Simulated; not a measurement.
`CCBO` and `CCB[SeH]` differ in one element.

PBE0-D4/def2-TZVP geometries, multiplicity 1. Each molecule was computed in one conformer, which needn't be the lowest.

Scalar relativity is left out up to krypton.

```
                                          property  `CCBO`
                LUMO energy (PBE0/def2-TZVPP) / eV    0.11
size of the dipole moment (ωB97M-V/def2-TZVPP) / D    1.84
    size of the dipole moment (PBE/def2-TZVPP) / D    1.81
             LUMO energy (ωB97M-V/def2-TZVPP) / eV    1.97
              HOMO–LUMO gap (PBE0/def2-TZVPP) / eV    8.39
             HOMO–LUMO gap (B3LYP/def2-TZVPP) / eV    7.95
```

(1) What does the change do to each property? (An estimate is asked.)

Answers

(1) The calculation gave: 
| property | `CCB[SeH]` | shift |
| --- | --- | --- |
| LUMO energy (PBE0/def2-TZVPP) / eV | -0.98 | -1.09 |
| size of the dipole moment (ωB97M-V/def2-TZVPP) / D | 1.18 | -0.66 |
| size of the dipole moment (PBE/def2-TZVPP) / D | 1.11 | -0.70 |
| LUMO energy (ωB97M-V/def2-TZVPP) / eV | 0.94 | -1.03 |
| HOMO–LUMO gap (PBE0/def2-TZVPP) / eV | 6.59 | -1.80 |
| HOMO–LUMO gap (B3LYP/def2-TZVPP) / eV | 6.17 | -1.78 |

With PBE0 the HOMO rises by 0.71 eV and the LUMO falls by 1.09 eV, so the gap narrows by about 1.80 eV. PBE moves the HOMO by 0.35 eV and ωB97M-V by 0.89 eV. Dipoles are sizes alone; their direction can turn.

B3LYP here is the variant with VWN-RPA as its local correlation; programs differ in this.

Spin–orbit coupling is left out; it splits and shifts lone-pair levels of the heavy atoms by tenths of an eV.

Positive LUMOs are unbound, so they and the gaps depend on the basis.

Wall times of runs on species here (11 atoms): PBE0-D4/def2-TZVPP single point (2 runs), 2.9 to 5.5 s each on 2 to 4 threads; B97M-V/def2-TZVPP single point, 15 s on 2 threads; wB97M-V/def2-TZVPP single point (2 runs), 11 to 19 s each on 2 to 4 threads; PBE0-D4/def2-TZVP relaxation (2 runs), 18 to 51 s each on 2 to 4 threads; PBE0-D4/def2-TZVP vibrational analysis, 4 min on 2 threads. The processor was Arm Neoverse V1 (where recorded). Some hosts were shared, and the program was a development build.
